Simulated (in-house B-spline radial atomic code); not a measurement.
Successive ionisation energies of thorium; each step leads to the configuration of the next row (after the last: [Kr] 4d10 4f5/2(6) 4f7/2(7)). Dirac energy differences include first-order Breit, QED and recoil terms. NIST's values go from ground level to ground level; the uncertainty of those that are theory runs from under 0.1 % in few-electron ions to several per cent in heavy many-electron ones. Computed with a radial B-spline atomic code at the basis-set limit: Dirac-Hartree-Fock, jj configuration that fills j = l - 1/2 first, finite nuclei.

A number in brackets counts the electrons of a j subshell.

| ion | configuration | ionisation energy (eV) | tabulated value (eV) | tabulated kind | computed minus tabulated (eV) | highest orbital | largest mean radius (bohr) |
| --- | --- | --- | --- | --- | --- | --- | --- |
| Th24+ | [Kr] 4d10 4f14 5s2 5p1/2(2) 5p3/2(2) | 693.2 | 720 | tabulated theory | -26.8 | 5p3/2 | 0.73089 |
| Th25+ | [Kr] 4d10 4f14 5s2 5p1/2(2) 5p3/2(1) | 724.6 | 750 | tabulated theory | -25.4 | 5p3/2 | 0.72547 |
| Th26+ | [Kr] 4d10 4f14 5s2 5p1/2(2) | 814.3 | 830 | tabulated theory | -15.7 | 5p1/2 | 0.66817 |
| Th27+ | [Kr] 4d10 4f14 5s2 5p1/2(1) | ? | ? | tabulated theory | ? | ? | ? |
| Th28+ | [Kr] 4d10 4f14 5s2 | ? | ? | tabulated theory | ? | ? | ? |
| Th29+ | [Kr] 4d10 4f14 5s1 | 978.4 | 1010 | tabulated theory | -31.6 | 5s1/2 | 0.63941 |
| Th30+ | [Kr] 4d10 4f14 | 1153.1 | 1090 | tabulated theory | 63.1 | 4f7/2 | 0.36543 |

**Question.** Fill in the row of Th27+.

**Answer.** ionisation energy (eV): 849.9; tabulated value (eV): 870; computed minus tabulated (eV): -20.1; highest orbital: 5p1/2; largest mean radius (bohr): 0.66297.

**Question.** Fill in the row of Th28+.

**Answer.** ionisation energy (eV): 941.3; tabulated value (eV): 970; computed minus tabulated (eV): -28.7; highest orbital: 5s1/2; largest mean radius (bohr): 0.6438.

Run times: 8 timed runs behind this took 0.7 to 1.5 s of wall time each (median 0.98 s), on one thread (processor not recorded).
